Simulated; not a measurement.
Consider the substitution at a C–C bond: `OC(O)CF` + `BS` → `BSC(O)O` + `CF`.

Gas-phase electronic energies from the program, PBE0-D4/def2-TZVP geometries. CBS: MP2 limit from def2 TZ/QZ plus the TZ coupled-cluster correction, frozen cores. This one scheme is used for every species. DFT in def2-TZVPP. B3LYP here is the variant with VWN-RPA as its local correlation; programs differ in this. Each species was taken in one conformer, which may not be the lowest.

(1) Is it downhill or uphill in electronic energy at CCSD(T)/CBS, and by how much? (Estimate.)

(2) What do these levels give: r2SCAN-D4, B3LYP, MP2/def2-TZVPP, SCS-MP2/def2-QZVPP, HF/CBS(def2), CCSD/CBS(def2)? (Best estimate.)

Largest T1 diagnostic among the species: 0.015.

## Answers

(1) Computed: Uphill: ΔE = +7.0 kcal/mol.

(2) Computed: r2SCAN-D4 5.5, B3LYP 6.4, MP2/def2-TZVPP 6.8, SCS-MP2/def2-QZVPP 6.9, HF/CBS(def2) 10.0, CCSD/CBS(def2) 8.0 kcal/mol.

In def2-TZVPP, CCSD(T) changes the Hartree–Fock value by −2.4 kcal/mol (the triples alone add −1.0 kcal/mol) and MP2 changes it by −3.4 kcal/mol. The D4 term adds −0.8 kcal/mol with B3LYP and −0.5 kcal/mol with PBE0; it sums over pairs of atoms, weighted by their polarisabilities, and B3LYP, whose exchange is more repulsive, gets the larger term. From PBE to PBE0 (25 % exact exchange), in def2-TZVPP and without D4, ΔE moves by +1.7 kcal/mol.

Wall-clock times of runs on species here (5 to 10 atoms): PBE0-D4/def2-TZVPP single point (4 runs), 0.55 to 2.6 s each; CCSD(T)/def2-TZVPP single point (4 runs), 1.5 s to 2 min each. They ran on 2 to 4 threads of AMD EPYC 7R13 or Arm Neoverse V1 (where recorded). Some hosts were shared with other jobs. The program was a development build.
